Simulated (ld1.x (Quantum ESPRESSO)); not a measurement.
PBE TM dataset for lead, scalar-relativistic all-electron reference.

The input file (ld1.x (Quantum ESPRESSO) 7.5):

```
&input
   title='Pb', zed=82., rel=1, dft='PBE', iswitch=3,
   config='[Xe] 4f14 5d10 6s2 6p2 6d-2',
   nld=3, rlderiv=2.25, eminld=-3.0, emaxld=5.0, deld=0.02
 /
 &inputp
   pseudotype=2, tm=.true., lloc=-1, rcloc=2.00,
   nlcc=.true., rcore=1.30,
   file_pseudopw='Pb.UPF', file_wfcaegen='ae.wfc', file_wfcncgen='nc.wfc', file_beta='beta', file_chi='chi'
 /
3
6S  1  0   2.00   0.00  2.05  2.05  0.0
6P  2  1   2.00   0.00  2.00  2.00  0.0
6D  3  2  -2.00   0.30  1.65  1.65  0.0
 &test
   configts(1)='6s2 6p2'
 /
```

Command:

```bash
ld1.x < Pb.in > Pb.out
```

The program printed (shortened: banner, matrices, multipoles, cross overlaps and the repeated all-electron block are left out):

```
Program LD1 v.7.5
     --------------------------- All-electron run ----------------------------

     Pb
     scalar relativistic calculation

     atomic number is 82.00
     dft =PBE   lsd =0 sic =0 latt =0  beta=0.20 tr2=1.0E-14
     Exchange-correlation= PBE
                           (   1   4   3   4   0   0   0)
     mesh =1281 r(mesh) =  98.81810 a.u. xmin = -7.00 dx = 0.01250
     1 Ry =  13.60569312 eV, c = 137.03599908

     n l     nl                  e(Ry)          e(Ha)          e(eV)
     1 0     1S 1( 2.00)     -6478.0679     -3239.0339    -88138.6038
     2 0     2S 1( 2.00)     -1158.6573      -579.3286    -15764.3356
     2 1     2P 1( 6.00)      -993.6451      -496.8225    -13519.2297
     3 0     3S 1( 2.00)      -278.1385      -139.0693     -3784.2672
     3 1     3P 1( 6.00)      -230.8358      -115.4179     -3140.6813
     4 0     4S 1( 2.00)       -62.9731       -31.4865      -856.7923
     4 1     4P 1( 6.00)       -47.4752       -23.7376      -645.9325
     3 2     3D 1(10.00)      -182.6494       -91.3247     -2485.0723
     5 0     5S 1( 2.00)       -10.5956        -5.2978      -144.1611
     5 1     5P 1( 6.00)        -6.3087        -3.1544       -85.8346
     4 2     4D 1(10.00)       -29.5533       -14.7766      -402.0927
     4 3     4F 1(14.00)        -9.7674        -4.8837      -132.8923
     5 2     5D 1(10.00)        -1.5565        -0.7782       -21.1771
     6 0     6S 1( 2.00)        -0.8849        -0.4425       -12.0398
     6 1     6P 1( 2.00)        -0.2571        -0.1285        -3.4974

     final scf error:  3.7E-15 reached in  31 iterations

     Etot =  -41763.824751 Ry,  -20881.912375 Ha, -568225.783204 eV

     Ekin =   47222.243069 Ry,   23611.121535 Ha,  642491.347777 eV
     Encl = -104292.783425 Ry,  -52146.391713 Ha,-1418975.606225 eV
     Eh   =   16079.498780 Ry,    8039.749390 Ha,  218772.725967 eV
     Exc  =    -772.783175 Ry,    -386.391587 Ha,  -10514.250723 eV

     normalization and overlap integrals

     s(1S/1S) =  1.000000  <r> =   0.0160  <r2> =    0.0004  r(max) =   0.0099
     s(2S/2S) =  1.000000  <r> =   0.0676  <r2> =    0.0054  r(max) =   0.0575
     s(2P/2P) =  1.000000  <r> =   0.0614  <r2> =    0.0046  r(max) =   0.0476
     s(3S/3S) =  1.000000  <r> =   0.1745  <r2> =    0.0348  r(max) =   0.1601
     s(3P/3P) =  1.000000  <r> =   0.1765  <r2> =    0.0361  r(max) =   0.1622
     s(4S/4S) =  1.000000  <r> =   0.3842  <r2> =    0.1665  r(max) =   0.3609
     s(4P/4P) =  1.000000  <r> =   0.4100  <r2> =    0.1909  r(max) =   0.3842
     s(3D/3D) =  1.000000  <r> =   0.1599  <r2> =    0.0299  r(max) =   0.1311
     s(5S/5S) =  1.000000  <r> =   0.8534  <r2> =    0.8160  r(max) =   0.7932
     s(5P/5P) =  1.000000  <r> =   0.9771  <r2> =    1.0769  r(max) =   0.8766
     s(4D/4D) =  1.000000  <r> =   0.4310  <r2> =    0.2143  r(max) =   0.3890
     s(4F/4F) =  1.000000  <r> =   0.4539  <r2> =    0.2467  r(max) =   0.3520
     s(5D/5D) =  1.000000  <r> =   1.3050  <r2> =    1.9863  r(max) =   1.0707
     s(6S/6S) =  1.000000  <r> =   2.3105  <r2> =    6.0709  r(max) =   1.9509
     s(6P/6P) =  1.000000  <r> =   3.3779  <r2> =   13.3649  r(max) =   2.6665

     ------------------------ End of All-electron run ------------------------

     --------------------- Generating NC pseudopotential ---------------------

      Generating local potential from pseudized AE potential:
      Matching radius rcloc =   2.0000

      Local pseudo, rcloc= 2.000 Estimated cut-off energy=     6.29 Ry

      Computing core charge for nlcc:

       r > 1.31 : true rho core
       r < 1.31 : rho core = a sin(br)/r    a=  16.92  b=   1.94

      Integrated core pseudo-charge :  17.33

      Wfc   6S  rcut= 2.051  Using Troullier-Martins method

      Wfc   6P  rcut= 2.000  Using Troullier-Martins method

      Wfc   6D  rcut= 1.638  Using Troullier-Martins method

     ------------------- End of pseudopotential generation -------------------

     Computing logarithmic derivative in   2.25252
     Computing logarithmic derivative in   2.25252
     Computing the partial wave expansion
     R is outside the sphere for l=    0 j= 0.00
     R is outside the sphere for l=    1 j= 0.00
     R is outside the sphere for l=    2 j= 0.00

     ---------------------- Testing the pseudopotential ----------------------

     Pb
     scalar relativistic calculation

     atomic number is 82.00   valence charge is  4.00
     dft =PBE   lsd =0 sic =0 latt =0  beta=0.20 tr2=1.0E-14
     mesh =1281 r(mesh) =  98.81810 xmin = -7.00 dx = 0.01250

     n l     nl             e AE (Ry)        e PS (Ry)    De AE-PS (Ry)
     1 0     6S   1( 2.00)       -0.88491       -0.88492        0.00000
     2 1     6P   1( 2.00)       -0.25706       -0.25705       -0.00000

     eps = 3.8E-15  iter =  3

     Etot =  -41763.824751 Ry,  -20881.912375 Ha, -568225.783204 eV
     Etotps =   -34.165701 Ry,     -17.082851 Ha,    -464.848049 eV

     Ekin =       2.163513 Ry,       1.081756 Ha,      29.436089 eV
     Encl =     -13.775655 Ry,      -6.887827 Ha,    -187.427333 eV
     Ehrt =       5.117934 Ry,       2.558967 Ha,      69.633036 eV
     Ecxc =     -29.768031 Ry,     -14.884016 Ha,    -405.014696 eV
     (Ecc =     -27.050777 Ry,     -13.525389 Ha,    -368.044571 eV)
     Epseu=       2.096538 Ry,       1.048269 Ha,      28.524855 eV

     ---------------------- End of pseudopotential test ----------------------
```

Note: ghost states, extra bound levels that the all-electron valence spectrum of the same l lacks: s at -16.2 eV, d at -2.26 eV. A true bound ghost makes a file unfit for plane-wave use.

Generation and configuration tests took about 2.5 s on one core of a shared server CPU.

Transferability test of the new file with ld1.x, input:

```
&input
   title='Pb', zed=82., rel=1, dft='PBE', iswitch=2,
   config='[Xe] 4f14 5d10 6s2 6p2 6d-2'
 /
 &test
   file_pseudo='Pb.UPF', nconf=8,
   configts(1)='6s2 6p2',
   configts(2)='6s2 6p1',
   configts(3)='6s2 6p0',
   configts(4)='6s1 6p0',
   configts(5)='6s2 6p2.3',
   configts(6)='6s0 6p4',
   configts(7)='6s1 6p2',
   configts(8)='6s2 6p1.5'
 /
```

```bash
ld1.x < Pb.test.in > Pb.test.out
```

Pseudopotential blocks of its output, shortened (energy terms left out; the distinct warnings before each block abridged to one line each):

```
     ---------------------- Testing the pseudopotential ----------------------

     n l     nl             e AE (Ry)        e PS (Ry)    De AE-PS (Ry)
     1 0     6S   1( 2.00)       -0.88491       -0.88492        0.00000
     2 1     6P   1( 2.00)       -0.25706       -0.25705       -0.00000

     eps = 5.6E-15  iter =  3

     Etot =  -41763.824751 Ry,  -20881.912375 Ha, -568225.783202 eV
     Etotps =   -34.165701 Ry,     -17.082851 Ha,    -464.848046 eV

     ---------------------- End of pseudopotential test ----------------------

          ---------------------- Testing the pseudopotential ----------------------

     n l     nl             e AE (Ry)        e PS (Ry)    De AE-PS (Ry)
     1 0     6S   1( 2.00)       -1.41319       -1.41941        0.00622  !
     2 1     6P   1( 1.00)       -0.72442       -0.72795        0.00353

     eps = 5.5E-16  iter =  7

     Etot =  -41763.341467 Ry,  -20881.670733 Ha, -568219.207784 eV
     Etotps =   -33.680974 Ry,     -16.840487 Ha,    -458.252997 eV
     dEtot_ae =       0.483284 Ry
     dEtot_ps =       0.484727 Ry,   Delta E=      -0.001443 Ry

     ---------------------- End of pseudopotential test ----------------------

          BEWARE! Errors in PS-KS equations
     Warning: n=1, l=0 expected 0 nodes, found 1
     Warning: n=2, l=1 expected 0 nodes, found 1
     ---------------------- Testing the pseudopotential ----------------------

     n l     nl             e AE (Ry)        e PS (Ry)    De AE-PS (Ry)
     1 0     6S   1( 2.00)       -2.01698       -2.01698        0.00000
     2 1     6P   1( 0.00)       -1.26226       -1.26226        0.00000

     eps = 4.6E-30  iter =  3

     Etot =  -41762.353306 Ry,  -20881.176653 Ha, -568205.763176 eV
     Etotps =   -31.084743 Ry,     -15.542372 Ha,    -422.929476 eV
     dEtot_ae =       1.471445 Ry
     dEtot_ps =       3.080958 Ry,   Delta E=      -1.609513 Ry

     ---------------------- End of pseudopotential test ----------------------

          BEWARE! Errors in PS-KS equations
     ---------------------- Testing the pseudopotential ----------------------

     n l     nl             e AE (Ry)        e PS (Ry)    De AE-PS (Ry)
     1 0     6S   1( 1.00)       -2.75538       -2.75538        0.00000
     2 1     6P   1( 0.00)       -1.91770       -2.49302        0.57531  !

     eps = 5.4E-30  iter =  3

     Etot =  -41759.971226 Ry,  -20879.985613 Ha, -568173.353323 eV
     Etotps =   -29.806158 Ry,     -14.903079 Ha,    -405.533433 eV
     dEtot_ae =       3.853525 Ry
     dEtot_ps =       4.359544 Ry,   Delta E=      -0.506019 Ry

     ---------------------- End of pseudopotential test ----------------------

          ---------------------- Testing the pseudopotential ----------------------

     n l     nl             e AE (Ry)        e PS (Ry)    De AE-PS (Ry)
     1 0     6S   1( 2.00)       -0.74856       -0.74807       -0.00049
     2 1     6P   1( 2.30)       -0.13670       -0.13660       -0.00010

     eps = 5.5E-15  iter = 13

     Etot =  -41763.883499 Ry,  -20881.941749 Ha, -568226.582509 eV
     Etotps =   -34.224453 Ry,     -17.112227 Ha,    -465.647408 eV
     dEtot_ae =      -0.058748 Ry
     dEtot_ps =      -0.058752 Ry,   Delta E=       0.000004 Ry

     ---------------------- End of pseudopotential test ----------------------

          ---------------------- Testing the pseudopotential ----------------------

     n l     nl             e AE (Ry)        e PS (Ry)    De AE-PS (Ry)
     1 0     6S   1( 0.00)       -1.03930       -1.11465        0.07536  !
     2 1     6P   1( 4.00)       -0.35807       -0.35916        0.00109

     eps = 9.4E-16  iter = 12

     Etot =  -41762.513921 Ry,  -20881.256960 Ha, -568207.948447 eV
     Etotps =   -32.847385 Ry,     -16.423692 Ha,    -446.911434 eV
     dEtot_ae =       1.310830 Ry
     dEtot_ps =       1.318317 Ry,   Delta E=      -0.007486 Ry

     ---------------------- End of pseudopotential test ----------------------

          BEWARE! Errors in PS-KS equations
     ---------------------- Testing the pseudopotential ----------------------

     n l     nl             e AE (Ry)        e PS (Ry)    De AE-PS (Ry)
     1 0     6S   1( 1.00)       -1.49779       -1.57874        0.08095  !
     2 1     6P   1( 2.00)       -0.78619       -1.40647        0.62029  !

     eps = 7.0E-15  iter = 37

     Etot =  -41762.641217 Ry,  -20881.320608 Ha, -568209.680404 eV
     Etotps =   -32.705321 Ry,     -16.352660 Ha,    -444.978560 eV
     dEtot_ae =       1.183534 Ry
     dEtot_ps =       1.460380 Ry,   Delta E=      -0.276846 Ry

     ---------------------- End of pseudopotential test ----------------------

          ---------------------- Testing the pseudopotential ----------------------

     n l     nl             e AE (Ry)        e PS (Ry)    De AE-PS (Ry)
     1 0     6S   1( 2.00)       -1.13725       -1.13934        0.00209
     2 1     6P   1( 1.50)       -0.47991       -0.48087        0.00095

     eps = 6.9E-15  iter =  7

     Etot =  -41763.641607 Ry,  -20881.820804 Ha, -568223.291409 eV
     Etotps =   -33.982298 Ry,     -16.991149 Ha,    -462.352717 eV
     dEtot_ae =       0.183143 Ry
     dEtot_ps =       0.183403 Ry,   Delta E=      -0.000260 Ry

     ---------------------- End of pseudopotential test ----------------------
```
